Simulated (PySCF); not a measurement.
Diatomics of Cl with the alkali metals

r²SCAN with triple-zeta basis sets in PySCF, for the lowest determinant that a PBE0 search found; no spin–orbit coupling. De refers to high-spin ground-configuration atoms. A positive dipole means M(−)Cl(+).

```tsv
M	basis	state (unpaired electrons)	Re (Å)	ωe (cm⁻¹)	De (eV)	μ (D)
Na	def2-TZVPP	singlet (closed shell)	2.365	363	4.19	-8.81
K	def2-TZVPP	singlet (closed shell)	2.695	277	4.37	-10.29
Rb	x2c-TZVPPall	singlet (closed shell)	2.789	234	4.44	-10.25
Cs	def2-TZVPP	singlet (closed shell)	2.929	213	4.53	-10.30
Fr	cc-pVTZ-X2C/cc-pVTZ-DK	singlet (closed shell)	2.981	199	4.40	-10.08
```

The shortest bond is that of NaCl (2.365 Å), the longest that of FrCl (2.981 Å).

The rows differ in basis set, which adds steps of its own.

Down a group the atoms grow and get heavier, so bonds lengthen and wavenumbers fall; this series shows no clear exception.

These are scalar-relativistic numbers at best; spin–orbit coupling would shift them, the dissociation energy most.
